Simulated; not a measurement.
Reactions of ClFH2OSeTi, SMILES `[OH][Ti]([F])([Cl])[SeH]`.

Calculated with an electronic-structure code (gas phase, PBE0-D4/def2-TZVP geometries, no zero-point term in ΔE). CBS: MP2 limit from def2 TZ/QZ plus the TZ coupled-cluster correction, frozen cores. This one scheme is used for every species. Functionals use def2-TZVPP. B3LYP here is the variant with VWN-RPA as its local correlation; programs differ in this. For Se, Ti outer-core shells are correlated without core-valence functions, which leaves a few kJ/mol of doubt a bond. Scalar relativity is left out up to krypton. Each species was taken in one conformer, which may not be the lowest.

```csv
reaction,ωB97M-V (eV),B3LYP-D4 (eV),CCSD(T)/CBS(def2) (eV)
`[OH][Ti]([F])([Cl])[SeH]` + HCl → `[OH][Ti]([F])([Cl])[Cl]` + H₂Se,-0.51,-0.48,-0.43
`[OH][Ti]([F])([Cl])[SeH]` + CH₃OH → `C[O][Ti]([F])([Cl])[SeH]` + H₂O,-0.21,-0.26,-0.30
`[OH][Ti]([F])([Cl])[SeH]` + dimethylamine → `C[N](C)[Ti]([F])([Cl])[SeH]` + H₂O,0.31,0.26,0.09
`[OH][Ti]([F])([Cl])[SeH]` + H₂S → `[OH][Ti]([F])([SH])[Cl]` + H₂Se,0.06,0.08,0.10
`[OH][Ti]([F])([Cl])[SeH]` + NH₃ → `[NH2][Ti]([OH])([F])[Cl]` + H₂Se,0.24,0.29,0.31
`[OH][Ti]([F])([Cl])[SeH]` + H–F → `[F][Ti]([F])([Cl])[SeH]` + H₂O,-0.38,-0.37,-0.29
`[OH][Ti]([F])([Cl])[SeH]` + `C[SeH]` → `C[Se][Ti]([OH])([F])[Cl]` + H₂Se,-0.02,-0.05,-0.06
`[OH][Ti]([F])([Cl])[SeH]` + H₂O → `[OH][Ti]([OH])([F])[Cl]` + H₂Se,-0.32,-0.26,-0.17
`[OH][Ti]([F])([Cl])[SeH]` + H–F → `[OH][Ti]([F])([F])[SeH]` + HCl,-0.23,-0.19,-0.07
```

Largest T1 diagnostic: 0.025, for `[OH][Ti]([F])([SH])[Cl]`, so its coupled-cluster energy is less sure.

Wall-clock times of runs on species here (2 to 14 atoms): PBE0-D4/def2-TZVPP single point (19 runs), 0.15 to 18 s each on 2 to 4 threads, plus one NVIDIA H100 GPU for 3 of the runs; PBE0-D4/def2-TZVP vibrational analysis (13 runs), 0.8 s to 2.2 min each on 2 to 4 threads. They ran on various AMD EPYC, Arm Neoverse and Intel Xeon processors (where recorded). Some hosts and some GPUs were shared, so the times are rough. The program was a development build.
